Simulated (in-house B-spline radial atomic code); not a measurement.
Orbital energies and mean radii along the 15-electron series, configuration 1s2 2s2 2p6 3s2 3p1/2(2) 3p3/2(1). The effective charge is n√(-2ε), a non-relativistic measure. Computed with an all-electron radial atomic-structure program (B-spline basis): Dirac-Hartree-Fock, jj configuration that fills j = l - 1/2 first, finite nuclei.

For ions that NIST doesn't list, the configuration is carried over from the isoelectronic series.

```json
{"ion": "Mt94+", "Z": "109", "energy of 2p1/2 (Eh)": "-1645.98", "mean radius of 2p1/2 (bohr)": "0.032919", "energy of 2p3/2 (Eh)": "-1296.6", "mean radius of 2p3/2 (bohr)": "0.045406", "energy of 3p3/2 (Eh)": "-557.13", "mean radius of 3p3/2 (bohr)": "0.11679", "energy of 2s1/2 (Eh)": "-1680.07", "mean radius of 2s1/2 (bohr)": "0.042066", "effective charge of 2p1/2": "114.75"}
{"ion": "Ds95+", "Z": "110", "energy of 2p1/2 (Eh)": "-1690.86", "mean radius of 2p1/2 (bohr)": "0.032264", "energy of 2p3/2 (Eh)": "-1323.22", "mean radius of 2p3/2 (bohr)": "0.044924", "energy of 3p3/2 (Eh)": "-569.05", "mean radius of 3p3/2 (bohr)": "0.1155", "energy of 2s1/2 (Eh)": "-1725.09", "mean radius of 2s1/2 (bohr)": "0.041346", "effective charge of 2p1/2": "116.31"}
{"ion": "Rg96+", "Z": "111", "energy of 2p1/2 (Eh)": "-1737.01", "mean radius of 2p1/2 (bohr)": "0.031614", "energy of 2p3/2 (Eh)": "-1350.13", "mean radius of 2p3/2 (bohr)": "0.044452", "energy of 3p3/2 (Eh)": "-581.11", "mean radius of 3p3/2 (bohr)": "0.11423", "energy of 2s1/2 (Eh)": "-1771.36", "mean radius of 2s1/2 (bohr)": "0.040632", "effective charge of 2p1/2": "117.88"}
{"ion": "Cn97+", "Z": "112", "energy of 2p1/2 (Eh)": "-1784.45", "mean radius of 2p1/2 (bohr)": "0.030969", "energy of 2p3/2 (Eh)": "-1377.34", "mean radius of 2p3/2 (bohr)": "0.043987", "energy of 3p3/2 (Eh)": "-593.32", "mean radius of 3p3/2 (bohr)": "0.11299", "energy of 2s1/2 (Eh)": "-1818.81", "mean radius of 2s1/2 (bohr)": "0.039926", "effective charge of 2p1/2": "119.48"}
{"ion": "Fl99+", "Z": "114", "energy of 2p1/2 (Eh)": "?", "mean radius of 2p1/2 (bohr)": "?", "energy of 2p3/2 (Eh)": "?", "mean radius of 2p3/2 (bohr)": "?", "energy of 3p3/2 (Eh)": "?", "mean radius of 3p3/2 (bohr)": "?", "energy of 2s1/2 (Eh)": "?", "mean radius of 2s1/2 (bohr)": "?", "effective charge of 2p1/2": "?"}
{"ion": "Mc100+", "Z": "115", "energy of 2p1/2 (Eh)": "-1935.34", "mean radius of 2p1/2 (bohr)": "0.029062", "energy of 2p3/2 (Eh)": "-1460.7", "mean radius of 2p3/2 (bohr)": "0.042642", "energy of 3p3/2 (Eh)": "-630.79", "mean radius of 3p3/2 (bohr)": "0.10939", "energy of 2s1/2 (Eh)": "-1969.05", "mean radius of 2s1/2 (bohr)": "0.037853", "effective charge of 2p1/2": "124.43"}
{"ion": "Lv101+", "Z": "116", "energy of 2p1/2 (Eh)": "-1988.72", "mean radius of 2p1/2 (bohr)": "0.028434", "energy of 2p3/2 (Eh)": "-1489.08", "mean radius of 2p3/2 (bohr)": "0.042209", "energy of 3p3/2 (Eh)": "-643.57", "mean radius of 3p3/2 (bohr)": "0.10823", "energy of 2s1/2 (Eh)": "-2021.91", "mean radius of 2s1/2 (bohr)": "0.037176", "effective charge of 2p1/2": "126.13"}
{"ion": "Ts102+", "Z": "117", "energy of 2p1/2 (Eh)": "?", "mean radius of 2p1/2 (bohr)": "?", "energy of 2p3/2 (Eh)": "?", "mean radius of 2p3/2 (bohr)": "?", "energy of 3p3/2 (Eh)": "?", "mean radius of 3p3/2 (bohr)": "?", "energy of 2s1/2 (Eh)": "?", "mean radius of 2s1/2 (bohr)": "?", "effective charge of 2p1/2": "?"}
{"ion": "Og103+", "Z": "118", "energy of 2p1/2 (Eh)": "-2100.69", "mean radius of 2p1/2 (bohr)": "0.027188", "energy of 2p3/2 (Eh)": "-1546.7", "mean radius of 2p3/2 (bohr)": "0.041365", "energy of 3p3/2 (Eh)": "-669.57", "mean radius of 3p3/2 (bohr)": "0.10597", "energy of 2s1/2 (Eh)": "-2132.27", "mean radius of 2s1/2 (bohr)": "0.03584", "effective charge of 2p1/2": "129.64"}
```

Question: Fill in the row of Fl99+.

Answer: energy of 2p1/2 (Eh): -1883.54; mean radius of 2p1/2 (bohr): 0.029694; energy of 2p3/2 (Eh): -1432.62; mean radius of 2p3/2 (bohr): 0.043083; energy of 3p3/2 (Eh): -618.16; mean radius of 3p3/2 (bohr): 0.11057; energy of 2s1/2 (Eh): -1917.58; mean radius of 2s1/2 (bohr): 0.038538; effective charge of 2p1/2: 122.75.

Question: Fill in the row of Ts102+.

Answer: energy of 2p1/2 (Eh): -2043.81; mean radius of 2p1/2 (bohr): 0.02781; energy of 2p3/2 (Eh): -1517.74; mean radius of 2p3/2 (bohr): 0.041784; energy of 3p3/2 (Eh): -656.5; mean radius of 3p3/2 (bohr): 0.10709; energy of 2s1/2 (Eh): -2076.3; mean radius of 2s1/2 (bohr): 0.036505; effective charge of 2p1/2: 127.87.

Question: How does the screening of 2p1/2 change?

Answer: Z less the effective charge goes from -5.75 at Z = 109 to -11.64 at Z = 118.

Cost: 9 timed runs behind this took 0.14 to 0.23 s of wall time each (median 0.2 s), on one thread (processor not recorded).
